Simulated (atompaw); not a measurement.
Pseudopotential generation for H: PAW (atompaw), PBE, scalar-relativistic.

```json
{
 "Element": "hydrogen (H)",
 "Generator": "atompaw 4.2.0.5",
 "Type": "PAW",
 "Functional": "PBE",
 "Relativity": "scalar-relativistic",
 "Frozen core": "none",
 "Valence charge": "1",
 "Reference configuration": "1s1",
 "Partial waves": "1s (bound); 1s channel at -0.15 Ry; 2p channel at -0.05 Ry",
 "Local potential": "troulliermartins scheme with l = 2 at 0 Ry, radius 1.15 bohr",
 "Core correction": "none",
 "Augmentation charge": "besselshape compensation charge, radius 1.30 bohr; PAW radius 1.65 bohr; waves and projectors: bloechl"
}
```

All-electron outer shells of the reference configuration (PBE, scalar-relativistic, ld1.x):

| shell | level (eV) | outermost node (bohr) | outermost maximum (bohr) |
| --- | --- | --- | --- |
| 1s | -6.49 | – | 1.03 |

Results:

```json
{"Cutoffs needed": "8 Ry and 18 Ry (the cutoffs (Ry, on a coarse ladder) from which the occupation-weighted sum of valence levels, in a spherical-Bessel basis at the reference potential, stays within 10 and 1 mRy of its value at 400 Ry)", "Ghost test": "no extra level below or beside the all-electron valence levels (s, p, d, f tested) (spherical-Bessel basis up to 400 Ry, 20 bohr box)", "Lowest eigenvalue of the overlap operator": "0.00 (s channel)", "Overlap eigenvalues printed by atompaw (projector basis)": "0.01, 3.05, 8.15", "Share of each valence orbital outside the PAW sphere": "1s 41 %"}
```

Generation and tests took about 0.41 s on one core of a shared server CPU.
